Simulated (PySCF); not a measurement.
AlCl3H3N, neutral, multiplicity 1. Atoms are numbered in the order given.

```xyz
8

Al     0.0000     0.0000     0.0156
Cl    -1.8098     1.0449     0.4100
Cl     1.8098     1.0449     0.4100
Cl     0.0000    -2.0898     0.4100
N      0.0000     0.0000    -2.0036
H      0.0000    -0.9591    -2.3628
H      0.8306     0.4795    -2.3628
H     -0.8306     0.4795    -2.3628
```
Charge 0, spin multiplicity 1.

Coordinates come from a B3LYP-D3(BJ)/def2-SVP optimisation. The isomer is the one that the SMILES or the coordinates give; other isomers of the formula were not compared.

Computed with PySCF with B3LYP-D3(BJ)/def2-SVP.

Frequencies are harmonic and unscaled.

| mode | ν (cm⁻¹) | IR (km/mol) | moving atoms (share of kinetic energy) |
|---|---|---|---|
| 1 | 106 | 0.0 | H 99 % |
| 2 | 125 | 8.1 | Cl 62 %, N 27 %, H 11 % |
| 3 | 125 | 8.1 | Cl 62 %, N 27 %, H 11 % |
| 4 | 160 | 0.1 | Cl 56 %, Al 15 %, N 15 %, H 14 % |
| 5 | 160 | 0.1 | Cl 56 %, Al 15 %, N 15 %, H 14 % |
| 6 | 199 | 38.4 | Cl 43 %, Al 32 %, N 21 % |
| 7 | 377 | 9.7 | Cl 84 %, N 11 % |
| 8 | 489 | 37.3 | Al 48 %, N 39 %, H 11 % |
| 9 | 540 | 59.4 | Al 44 %, Cl 32 %, H 19 % |
| 10 | 540 | 59.4 | Al 44 %, Cl 32 %, H 19 % |
| 11 | 687 | 143.3 | H 61 %, Al 22 %, N 13 % |
| 12 | 687 | 143.2 | H 61 %, Al 22 %, N 13 % |
| 13 | 1227 | 254.2 | H 82 %, N 18 % |
| 14 | 1613 | 22.4 | H 95 % |
| 15 | 1613 | 22.4 | H 95 % |
| 16 | 3439 | 24.9 | H 98 % |
| 17 | 3560 | 62.9 | H 92 %, N 8 % |
| 18 | 3560 | 63.0 | H 92 %, N 8 % |
